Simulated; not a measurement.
`C[O][SnH]([SH])[Cl]` + `C1=CC1` → `[SH][SnH2][Cl]` + `COC1=CC1`  (formal exchange of groups at the Sn–O bond)

Program: an electronic-structure code. Geometries: PBE0-D4/def2-TZVP. ΔE: electronic, gas phase. CCSD(T)/CBS adds triple-zeta CCSD(T) − MP2 to the extrapolated MP2 energy (def2 sets, frozen cores). This one scheme is used for every species. Functionals use def2-TZVPP. B3LYP here is the variant with VWN-RPA as its local correlation; programs differ in this. Elements past krypton have def2 core potentials. For Sn outer-core shells are correlated without core-valence functions, which leaves a few kJ/mol of doubt a bond. Each species was taken in one conformer, which may not be the lowest.

`C[O][SnH]([SH])[Cl]`:

```xyz
10

C     0.820   -0.594   -1.339
O    -0.060    0.499   -1.193
Sn   -0.770    0.972    0.556
S    -1.755   -0.935    1.596
Cl    1.056    1.531    1.886
H     1.784   -0.409   -0.852
H     0.398   -1.523   -0.937
H     0.998   -0.736   -2.408
H    -1.792    2.297    0.307
H    -0.679   -1.101    2.384
```

`C1=CC1`:

Cartesian coordinates in Å:
```
C 0.233 -0.117 -0.837
C -0.319 -0.811 0.096
C 0.054 0.590 0.471
H 0.593 -0.038 -1.849
H -0.756 -1.735 0.434
H 0.919 0.765 1.112
H -0.725 1.347 0.573
```

`[SH][SnH2][Cl]`:

Z-matrix (Å, degrees):
```
Sn
Cl 1 2.333
S 1 2.385 2 109.0
H 1 1.697 2 106.9 3 -116.1
H 1 1.699 2 105.3 3 119.4
H 3 1.344 1 93.3 2 74.7
```

`COC1=CC1`:

```xyz
11

C     0.732   -1.738   -0.068
O     1.100   -0.366   -0.149
C     0.081    0.457   -0.021
C    -1.178    0.686    0.153
C    -0.246    1.888   -0.004
H     1.647   -2.314   -0.189
H     0.024   -1.989   -0.863
H     0.280   -1.954    0.903
H    -2.197    0.383    0.304
H     0.006    2.492    0.871
H    -0.250    2.455   -0.937
```

| level | ΔE (kcal/mol) | difference from CCSD(T)/CBS |
| --- | --- | --- |
| PBE-D4 | 13.9 | -5.9 |
| r2SCAN-D4 | 15.4 | -4.4 |
| PBE0-D4 | 13.7 | -6.1 |
| B3LYP-D4 | 15.9 | -3.9 |
| ωB97X-V | 15.9 | -3.9 |
| B2PLYP | 16.6 | -3.2 |
| PBE | 13.2 | -6.6 |
| r2SCAN | 15.2 | -4.6 |
| HF/def2-TZVPP | 15.2 | -4.6 |
| MP2/def2-TZVPP | 18.3 | -1.5 |
| SCS-MP2/def2-TZVPP | 18.2 | -1.6 |
| CCSD(T)/def2-TZVPP | 17.2 | -2.6 |
| HF/def2-QZVPP | 15.6 | -4.2 |
| MP2/def2-QZVPP | 19.9 | 0.1 |
| SCS-MP2/def2-QZVPP | 19.7 | -0.1 |
| CCSD/CBS(def2) | 19.5 | -0.3 |
| CCSD(T)/CBS | 19.8 | 0 |

Largest T1 diagnostic among the species: 0.013.

In def2-TZVPP, CCSD(T) changes the Hartree–Fock value by +2.1 kcal/mol (the triples alone add +0.3 kcal/mol) and MP2 changes it by +3.2 kcal/mol. The D4 term adds +1.1 kcal/mol with B3LYP and +0.7 kcal/mol with PBE0; it sums over pairs of atoms, weighted by their polarisabilities, and B3LYP, whose exchange is more repulsive, gets the larger term.

CCSD(T)/CBS has its own doubt, a few kJ/mol and more with outer-core shells, so smaller differences from it don't rank the levels.

Wall-clock times of runs on species here (6 to 11 atoms): PBE-D4/def2-TZVPP single point (4 runs), 0.35 to 2.4 s each; r2SCAN-D4/def2-TZVPP single point (4 runs), 0.5 to 3.6 s each; B3LYP-D4/def2-TZVPP single point (4 runs), 0.4 to 3.6 s each; MP2/def2-QZVPP single point (3 runs), 10 to 28 s each; PBE0-D4/def2-TZVP relaxation (4 runs), 1.4 to 37 s each; PBE0-D4/def2-TZVP vibrational analysis (3 runs), 9.5 s to 2.4 min each. They ran on 2 to 4 threads of AMD EPYC 9R45 or Arm Neoverse V1 (where recorded). Some hosts were shared, and the program was a development build.
